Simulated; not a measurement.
Reactions of `[BH2][SnH2][BH]F`.

Calculated with an electronic-structure code (gas phase, PBE0-D4/def2-TZVP geometries, no zero-point term in ΔE). CCSD(T)/CBS is the MP2 limit (def2-TZVPP, def2-QZVPP) plus CCSD(T) − MP2 in def2-TZVPP, frozen cores. This one scheme is used for every species. Elements past krypton have def2 core potentials. For Sn outer-core shells are correlated without core-valence functions, which leaves a few kJ/mol of doubt a bond. One conformer a species, not always the lowest. Close contacts that the SMILES don't draw, and that count in the energies: Cl···B 2.10 Å in `[BH2][SnH2][CH2]Cl`.

Order these by ΔE at CCSD(T)/CBS, lowest first. (Estimate.)
A. `[BH2][SnH2][BH]F` + fluoromethane → `[BH2][SnH2][CH2]F` + `BF`
B. `[BH2][SnH2][BH]F` + `C[CH]([AlH2])CCl` → `C[CH]([AlH2])BF` + `[BH2][SnH2][CH2]Cl`
C. `[BH2][SnH2][BH]F` + `C=NCF` → `C=NBF` + `[BH2][SnH2][CH2]F`
D. `[BH2][SnH2][BH]F` + CH₃NH₂ → `[BH2][SnH2][NH2]` + `CBF`
E. `[BH2][SnH2][BH]F` + CH₄ → `[BH2][SnH2][CH3]` + `BF`
F. `[BH2][SnH2][BH]F` + `CB[SiH3]` → `CBBF` + `[BH2][SnH2][SiH3]`

D (-24.7 kcal/mol), C (-20.9 kcal/mol), B (-17.6 kcal/mol), F (-9.7 kcal/mol), E (+2.5 kcal/mol), A (+5.5 kcal/mol).

Largest T1 diagnostic: 0.015, for `[BH2][SnH2][BH]F`.

Wall-clock times of runs on species here (4 to 13 atoms): PBE0-D4/def2-TZVPP single point (17 runs), 0.25 to 4.2 s each; PBE0-D4/def2-TZVP vibrational analysis (14 runs), 1.7 s to 2.4 min each. They ran on 2 to 4 threads of various AMD EPYC and Arm Neoverse processors (where recorded). Some hosts were shared, so the times are rough. The program was a development build.
